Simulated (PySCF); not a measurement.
Family: strange bonding at carbon and silicon. All species are isolated molecules in the gas phase. Each species was relaxed from one start; no search for lower structures was made at this level. The disilyne ended in an unusual folded form, with both silyl groups leaning over the central Si–Si bond, not in the open trans-bent form known for disilynes, so its gaps belong to that folded form. Strings in code marks are SMILES.

The HOMO–LUMO gap from two functionals at the same geometries (B3LYP-D3(BJ)/def2-SVP), both in PySCF: PBE-D3(BJ)/def2-SVP and ωB97X-D3(BJ)/def2-SVP. 

| species | PBE-D3(BJ)/def2-SVP (eV) | ωB97X-D3(BJ)/def2-SVP (eV) |
|---|---|---|
| [1.1.1]propellane `C1C23CC12C3` | 5.74 | 12.41 |
| pentasila[1.1.1]propellane `[SiH2]1[Si]23[SiH2][Si]12[SiH2]3` | 3.02 | 8.15 |
| diboryne with two imidazolylidenes `[B-](#[B-]c1[nH]cc[nH+]1)c1[nH]cc[nH+]1` | 2.08 | 7.34 |
| disilyne with silyl groups `[SiH3][Si]#[Si][SiH3]` | 2.29 | 8.01 |
| twistane `C1CC2CC3CCC2CC13` | 6.85 | 13.40 |

Over these rows, drawn at random from the members with no instability flagged (it was tested for open shells, ions and some series alone), PBE minus ωB97X-D3(BJ): mean -5.87 eV, from -6.68 eV to -5.13 eV.
